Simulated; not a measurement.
Family: Si29H36 with surface Si-H replaced by Si-CH3. Isolated molecules, 0 K electronic values unless said otherwise. Each species was relaxed from one start; no search for lower structures was made at this level. All members: neutral, multiplicity 1. Level: PBE0-D3(BJ)/def2-SVP // PBE-D3(BJ)/def2-SVP.  The ionisation energy is E(N − 1 electrons) − E(N electrons) at the parent's geometry.

| species | k (number of CH3 groups) | vertical ionisation energy (Delta-SCF) (eV) |
|---|---|---|
| Si29H36 nanodot | 0 | 8.06 |
| Si29H35(CH3)1 nanodot, groups spread as far apart as possible | 1 | 8.00 |
| Si29H30(CH3)6 nanodot, groups spread as far apart as possible | 6 | withheld |
| Si29H27(CH3)9 nanodot, groups spread as far apart as possible | 9 | 7.64 |
| Si29H24(CH3)12 nanodot, groups spread as far apart as possible | 12 | 7.57 |

**Question.** Fit vertical ionisation energy (Delta-SCF) = a + b·x to the 4 complete rows by least squares, with x = k, the number of CH3 groups. Give a, b and the rms residual, and predict the withheld value.

**Answer.** Means of the 4 rows: x̄ = 5.5, ȳ = 7.8175 eV. Σ(x − x̄)² = 105 and Σ(x − x̄)(y − ȳ) = -4.385, so b = -0.042 and a = ȳ − b·x̄ = 8.049 eV. The rms residual is 0.021 eV. At x = 6 the line gives 7.80 eV. The run for Si29H30(CH3)6 nanodot, groups spread as far apart as possible gave 7.76 eV, so the line is off by 0.04 eV, within twice the rms residual.

Codes: unnamed code.
